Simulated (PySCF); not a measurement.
Nuclear repulsion and electron count by hand

System: CHO$_{2}$ (SMILES [O]C=O), doublet, at a GFN2-xTB geometry. Level: PySCF with CCSD(T)/6-311G**. Sums are taken with unrounded values, so a last digit can differ.

Coordinates (Å):

```
atom         x         y         z
----  --------  --------  --------
O1    -1.07371  -0.42926  -0.00428
C2    -0.04617   0.18752   0.00141
O3     1.15028   0.11827   0.00194
H4    -0.33555   1.36282   0.01026
```

Work out the nuclear repulsion energy and the numbers of alpha and beta electrons.

In atomic units each pair adds Z_i Z_j / r_ij, with r in bohr (1 bohr = 0.529177 Å).
| pair | r (Å) | r (bohr) | Z_i Z_j | term (Eh) |
|---|---|---|---|---|
| O1-C2 | 1.1985 | 2.2647 | 48 | 21.1944 |
| O1-O3 | 2.2904 | 4.3282 | 64 | 14.7866 |
| O1-H4 | 1.9382 | 3.6627 | 8 | 2.1842 |
| C2-O3 | 1.1985 | 2.2647 | 48 | 21.1944 |
| C2-H4 | 1.2104 | 2.2874 | 6 | 2.6231 |
| O3-H4 | 1.9382 | 3.6627 | 8 | 2.1842 |
The sum is 64.1669 Eh; PySCF gives 64.1669 Eh. The atomic numbers add up to 23, so at charge +0 there are 23 electrons; multiplicity 2 means 1 unpaired, so 12 alpha and 11 beta.
